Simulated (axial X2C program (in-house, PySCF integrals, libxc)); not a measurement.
## Worked dissociation energy of LvCl⁻: HF, 2c

All values were computed with an axial X2C code built on PySCF integrals. Two-component (2c) means X2C with spin–orbit coupling and atomic mean-field two-electron Coulomb and Gaunt terms. Basis: Lv dyall-acv3z [15s17p12d9f1g], Cl dyall-av3z [9s8p3d2f] (cores contracted in-house); Gaussian nuclei, density fitting, unrestricted open shells. Masses: Lv 293 u (mass number), Cl 34.969 u.

Molecular state: Ω = 0 (closed shell).

```
E(Lv) (2M_J = 2)  : -52107.578725 hartree
E(Cl-) (2M_J = 0) : -460.914844 hartree
E(LvCl⁻) at Re    : -52568.499466 hartree
ωe                : 143.1 cm⁻¹
ωexe              : 0.99 cm⁻¹
```

(1) Work out De and D0.

One determinant describes the state; a PBE0 search over occupations chose it and may have missed a lower one. Closed shells are restricted here (equal orbitals for both partners); the stretched side of such a curve lies too high. De is counted from the lowest determinant-based energies of the atoms at the same level, without counterpoise correction. PBE0 can misorder states that lie within some tenths of an eV, so this need not be the ground state of the molecule. The nearest other 2c determinant of the search, Ω = 2, lies 0.15 eV up at the distance of the search. Hartree–Fock gets electron affinities wrong, so its lowest charge split need not be the true one.

Hartree–Fock lacks correlation and underbinds, often by eV.

Each atomic determinant is the lowest at this level and need not be a pure J level. Totals compare only within one Hamiltonian and basis.

Answers

(1) De = -52107.578725 + (-460.914844) − (-52568.499466) = 0.00590 hartree = 0.160 eV. The zero-point energy is ωe/2 − ωexe/4 = 71 cm⁻¹ = 0.009 eV, so D0 = 0.152 eV.

Time and hardware: the run behind this (2 atoms in its input) took 10 s of wall time on one thread of Arm Neoverse V2. The host was shared with other jobs, which can slow a run.
